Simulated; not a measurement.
The numbers below are computed, except where a source is named.
The berkelium ion Bk52+, 45 electrons, occupied as [Kr] 4d9.

Level of theory: scalar-relativistic Kohn-Sham, exchange-only LDA, spin-polarised, spherical densities, point nucleus; open shells are filled with parallel spins first (spin-orbit coupling, left out, can overturn this in heavy ions) (a radial shooting solver on a logarithmic mesh with Libxc functionals).

Energy parts (eV):
total: -820229.47
kinetic: 1000978.68
electron-nucleus: -1980269.62
Hartree: 169638.21
exchange: -10576.73

Orbitals (lengths in bohr, moments of r in powers of bohr; <r^-3> diverges for s and p1/2; r(max) is where P^2 peaks; r(90%) holds 90 % of the orbital's charge):
orbital  occ.  eigenvalue (eV)    r(max)  <r^-3>  r(90%)      <r^2>
1s up       1        -134888.1  0.007341       -  0.0234  0.0002240
1s down     1        -134888.0  0.007341       -  0.0234  0.0002240
2s up       1        -27859.93   0.04438       -  0.0827   0.003324
2s down     1        -27858.43   0.04438       -  0.0827   0.003324
2p up       3        -23148.08   0.03858   59730  0.0819   0.003069
2p down     3        -23146.74   0.03858   59730  0.0819   0.003069
3s up       1        -9051.161    0.1258       -   0.199    0.02102
3s down     1        -9050.136    0.1258       -   0.199    0.02102
3p up       3        -7753.146    0.1298   15100   0.210    0.02292
3p down     3        -7752.047    0.1298   15100   0.210    0.02292
3d up       5        -6743.843    0.1062    1592   0.197    0.01905
3d down     5        -6742.438    0.1062    1592   0.197    0.01905
4s up       1        -4014.260    0.2702       -   0.392    0.08592
4s down     1        -4011.056    0.2702       -   0.392    0.08593
4p up       3        -3551.084    0.2875    4927   0.419    0.09744
4p down     3        -3547.947    0.2875    4925   0.419    0.09746
4d up       5        -3153.318    0.2837   510.0   0.427    0.09826
4d down     4        -3150.155    0.2837   509.9   0.427    0.09829

The highest occupied level is 4d down at -3150.2 eV. Summed over all electrons, <r^2> = 2.037 bohr^2, which gives a Langevin (diamagnetic) susceptibility term of -1.61 x 10^-6 cm^3/mol. Spin moment in Bohr magnetons: 1. The density falls to 0.001 e/bohr^3 at r = 0.84 bohr. For comparison, the ionisation energy in NIST's Atomic Spectra Database is 3154 eV (theoretical). In exact Kohn-Sham theory the highest level is minus the ionisation energy, but local and semilocal functionals leave it too shallow, through self-interaction and a potential that decays too fast; potentials with the right tail come closer.

Run time: the calculation behind this took 0.19 s on one thread (processor not recorded).
